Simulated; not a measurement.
Born–Oppenheimer molecular dynamics of CH₅Cl₂FOSi (11 atoms, charge 0, multiplicity 1). It starts from a rough guess of a transition structure, not a stationary point.

Method: UKS LDA/STO-3G.

| Property | Result |
| --- | --- |
| ensemble | NVE (velocity Verlet) |
| time step | 0.5 fs |
| steps asked | 150 |
| starting velocities drawn for | 100 K |
| seed | 425010 |

Frames 0.5 fs apart, positions in Å, forces in eV/Å.

Velocities at 55 fs (Å/ps):

```
Si 3.83 -5.34 -7.42
O -11.14 3.21 0.36
C 8.95 -0.54 9.65
Cl 0.66 1.55 -1.46
Cl -1.62 -0.55 1.41
H 41.69 -3.91 64.75
H -13.05 5.42 -21.09
F -1.45 3.69 1.21
H -4.45 -14.00 5.52
H -3.12 -2.17 11.10
H 3.82 14.45 5.06
```

```xyz
11
Properties=species:S:1:pos:R:3:forces:R:3 time_fs=55 energy_less_start_eV=-0.660 T=666
Si 0.025 0.408 1.315 -0.56 -2.76 -1.45
O 0.636 0.092 -0.440 1.54 0.31 2.63
C -0.441 -0.114 -1.330 -2.32 -0.87 -1.56
Cl -1.244 1.969 0.557 0.00 0.55 0.64
Cl 1.502 1.245 2.459 0.68 0.54 0.48
H -1.020 -0.313 2.086 0.33 0.39 -0.15
H 1.081 -0.923 0.166 -0.22 -0.76 -0.17
F 0.951 -1.395 1.195 -0.55 2.50 -0.43
H -1.091 -1.011 -1.069 0.58 0.50 -0.17
H -1.125 0.785 -1.312 0.57 -0.46 -0.04
H -0.039 -0.268 -2.360 -0.03 0.08 0.22
11
Properties=species:S:1:pos:R:3:forces:R:3 time_fs=55.5 energy_less_start_eV=-0.646 T=654
Si 0.027 0.405 1.312 -0.60 -2.75 -1.12
O 0.630 0.094 -0.440 1.86 0.29 2.79
C -0.436 -0.114 -1.325 -2.83 -0.99 -1.80
Cl -1.243 1.970 0.556 0.00 0.49 0.66
Cl 1.501 1.245 2.460 0.68 0.55 0.44
H -0.998 -0.314 2.118 0.32 0.47 -0.28
H 1.074 -0.921 0.155 -0.18 -0.81 0.00
F 0.950 -1.393 1.195 -0.56 2.56 -0.63
H -1.092 -1.018 -1.066 0.73 0.67 -0.23
H -1.125 0.783 -1.307 0.60 -0.51 -0.04
H -0.037 -0.261 -2.357 -0.03 0.04 0.21
11
Properties=species:S:1:pos:R:3:forces:R:3 time_fs=56 energy_less_start_eV=-0.631 T=642
Si 0.029 0.402 1.308 -0.62 -2.72 -0.79
O 0.625 0.096 -0.439 2.17 0.25 2.93
C -0.433 -0.115 -1.321 -3.24 -1.08 -2.03
Cl -1.243 1.970 0.556 0.01 0.42 0.68
Cl 1.500 1.244 2.461 0.68 0.55 0.40
H -0.976 -0.315 2.150 0.31 0.53 -0.41
H 1.067 -0.921 0.144 -0.14 -0.82 0.15
F 0.949 -1.391 1.196 -0.57 2.60 -0.81
H -1.092 -1.022 -1.064 0.82 0.77 -0.27
H -1.125 0.780 -1.301 0.59 -0.50 -0.05
H -0.035 -0.254 -2.353 -0.02 0.01 0.18
11
Properties=species:S:1:pos:R:3:forces:R:3 time_fs=56.5 energy_less_start_eV=-0.619 T=631
Si 0.031 0.399 1.304 -0.62 -2.66 -0.47
O 0.620 0.097 -0.438 2.46 0.19 3.04
C -0.430 -0.115 -1.317 -3.52 -1.14 -2.23
Cl -1.243 1.971 0.555 0.02 0.36 0.69
Cl 1.500 1.244 2.461 0.68 0.56 0.35
H -0.954 -0.314 2.180 0.28 0.58 -0.52
H 1.059 -0.923 0.134 -0.09 -0.81 0.29
F 0.948 -1.388 1.196 -0.57 2.61 -0.96
H -1.090 -1.025 -1.063 0.86 0.80 -0.29
H -1.123 0.776 -1.296 0.52 -0.45 -0.05
H -0.033 -0.246 -2.350 0.00 -0.03 0.14
11
Properties=species:S:1:pos:R:3:forces:R:3 time_fs=57 energy_less_start_eV=-0.611 T=625
Si 0.033 0.395 1.300 -0.62 -2.58 -0.16
O 0.616 0.099 -0.436 2.71 0.11 3.12
C -0.427 -0.116 -1.314 -3.68 -1.16 -2.39
Cl -1.242 1.972 0.554 0.03 0.30 0.70
Cl 1.499 1.244 2.462 0.68 0.56 0.30
H -0.930 -0.311 2.209 0.23 0.62 -0.63
H 1.051 -0.927 0.124 -0.05 -0.76 0.41
F 0.947 -1.385 1.197 -0.58 2.58 -1.08
H -1.085 -1.026 -1.062 0.84 0.75 -0.29
H -1.120 0.771 -1.291 0.42 -0.34 -0.06
H -0.032 -0.239 -2.346 0.02 -0.06 0.08
11
Properties=species:S:1:pos:R:3:forces:R:3 time_fs=57.5 energy_less_start_eV=-0.609 T=623
Si 0.034 0.392 1.296 -0.60 -2.48 0.13
O 0.612 0.101 -0.434 2.93 0.01 3.15
C -0.426 -0.118 -1.311 -3.69 -1.14 -2.53
Cl -1.242 1.973 0.554 0.04 0.23 0.71
Cl 1.498 1.244 2.463 0.68 0.56 0.25
H -0.906 -0.308 2.237 0.17 0.63 -0.72
H 1.043 -0.933 0.116 0.00 -0.68 0.51
F 0.946 -1.382 1.197 -0.59 2.53 -1.17
H -1.079 -1.026 -1.062 0.76 0.63 -0.27
H -1.115 0.765 -1.286 0.27 -0.20 -0.07
H -0.030 -0.232 -2.341 0.04 -0.10 0.00
11
Properties=species:S:1:pos:R:3:forces:R:3 time_fs=58 energy_less_start_eV=-0.610 T=623
Si 0.036 0.388 1.292 -0.57 -2.34 0.41
O 0.608 0.103 -0.431 3.10 -0.10 3.13
C -0.425 -0.119 -1.308 -3.57 -1.06 -2.63
Cl -1.242 1.974 0.553 0.05 0.17 0.72
Cl 1.498 1.244 2.464 0.68 0.55 0.19
H -0.882 -0.302 2.263 0.10 0.63 -0.79
H 1.036 -0.941 0.108 0.05 -0.58 0.59
F 0.945 -1.378 1.197 -0.59 2.44 -1.23
H -1.071 -1.023 -1.063 0.62 0.44 -0.24
H -1.111 0.758 -1.281 0.09 -0.03 -0.08
H -0.028 -0.225 -2.337 0.06 -0.13 -0.07
11
Properties=species:S:1:pos:R:3:forces:R:3 time_fs=58.5 energy_less_start_eV=-0.612 T=625
Si 0.037 0.383 1.288 -0.53 -2.17 0.66
O 0.605 0.104 -0.428 3.22 -0.23 3.06
C -0.425 -0.121 -1.306 -3.33 -0.93 -2.69
Cl -1.241 1.975 0.553 0.06 0.11 0.72
Cl 1.497 1.244 2.465 0.67 0.55 0.14
H -0.857 -0.295 2.287 0.01 0.61 -0.85
H 1.028 -0.949 0.102 0.09 -0.45 0.64
F 0.944 -1.375 1.196 -0.60 2.33 -1.26
H -1.062 -1.020 -1.064 0.43 0.18 -0.19
H -1.106 0.752 -1.276 -0.11 0.16 -0.09
H -0.026 -0.218 -2.333 0.07 -0.16 -0.14
11
Properties=species:S:1:pos:R:3:forces:R:3 time_fs=59 energy_less_start_eV=-0.612 T=625
Si 0.039 0.379 1.284 -0.49 -1.97 0.89
O 0.602 0.106 -0.424 3.29 -0.38 2.93
C -0.425 -0.123 -1.305 -2.98 -0.73 -2.72
Cl -1.241 1.976 0.553 0.08 0.05 0.73
Cl 1.497 1.244 2.465 0.67 0.54 0.08
H -0.833 -0.287 2.309 -0.08 0.57 -0.89
H 1.020 -0.959 0.097 0.13 -0.31 0.67
F 0.943 -1.370 1.196 -0.59 2.18 -1.26
H -1.051 -1.016 -1.066 0.20 -0.12 -0.13
H -1.101 0.746 -1.272 -0.31 0.35 -0.10
H -0.024 -0.212 -2.329 0.09 -0.18 -0.21
11
Properties=species:S:1:pos:R:3:forces:R:3 time_fs=59.5 energy_less_start_eV=-0.610 T=623
Si 0.041 0.375 1.280 -0.45 -1.75 1.11
O 0.600 0.108 -0.420 3.30 -0.53 2.74
C -0.427 -0.125 -1.304 -2.56 -0.48 -2.71
Cl -1.241 1.977 0.552 0.09 -0.01 0.73
Cl 1.496 1.244 2.466 0.67 0.53 0.03
H -0.808 -0.278 2.330 -0.19 0.52 -0.90
H 1.013 -0.970 0.095 0.18 -0.17 0.67
F 0.941 -1.366 1.196 -0.58 2.02 -1.23
H -1.040 -1.013 -1.068 -0.05 -0.46 -0.06
H -1.097 0.741 -1.268 -0.49 0.51 -0.11
H -0.021 -0.206 -2.326 0.10 -0.20 -0.26
11
Properties=species:S:1:pos:R:3:forces:R:3 time_fs=60 energy_less_start_eV=-0.604 T=618
Si 0.042 0.370 1.277 -0.41 -1.49 1.30
O 0.598 0.109 -0.416 3.25 -0.68 2.49
C -0.428 -0.127 -1.304 -2.11 -0.17 -2.67
Cl -1.240 1.978 0.552 0.10 -0.06 0.74
Cl 1.496 1.244 2.467 0.67 0.53 -0.03
H -0.784 -0.267 2.347 -0.31 0.45 -0.90
H 1.006 -0.981 0.093 0.22 -0.02 0.65
F 0.940 -1.361 1.195 -0.57 1.83 -1.17
H -1.029 -1.010 -1.070 -0.30 -0.80 0.01
H -1.094 0.737 -1.264 -0.64 0.63 -0.12
H -0.019 -0.200 -2.323 0.10 -0.22 -0.30
11
Properties=species:S:1:pos:R:3:forces:R:3 time_fs=60.5 energy_less_start_eV=-0.597 T=612
Si 0.043 0.365 1.273 -0.37 -1.22 1.47
O 0.597 0.111 -0.411 3.16 -0.83 2.19
C -0.430 -0.129 -1.304 -1.68 0.15 -2.60
Cl -1.240 1.979 0.552 0.11 -0.11 0.74
Cl 1.496 1.244 2.468 0.67 0.52 -0.08
H -0.761 -0.255 2.363 -0.43 0.37 -0.88
H 1.000 -0.992 0.093 0.26 0.13 0.60
F 0.938 -1.356 1.194 -0.55 1.62 -1.07
H -1.019 -1.010 -1.072 -0.52 -1.09 0.07
H -1.093 0.734 -1.260 -0.74 0.68 -0.12
H -0.016 -0.196 -2.321 0.09 -0.23 -0.31
```

Of the whole run (75 fs, mean temperature of the second half 501 K): The conserved energy stayed within 0.2 meV per atom of its start (net change -0.13 meV per atom), so the integration is sound. The kinetic energy rose, since the run started high on the potential surface and went downhill. A run of 0.075 ps of so small a system gives no equilibrium averages. The orbitals were unrestricted but ended closed-shell. Limits of this set-up: minimal basis.

The run took 7.3 min on 1 thread of Arm Neoverse V1, with other jobs on the host, peak memory 0.11 GiB.
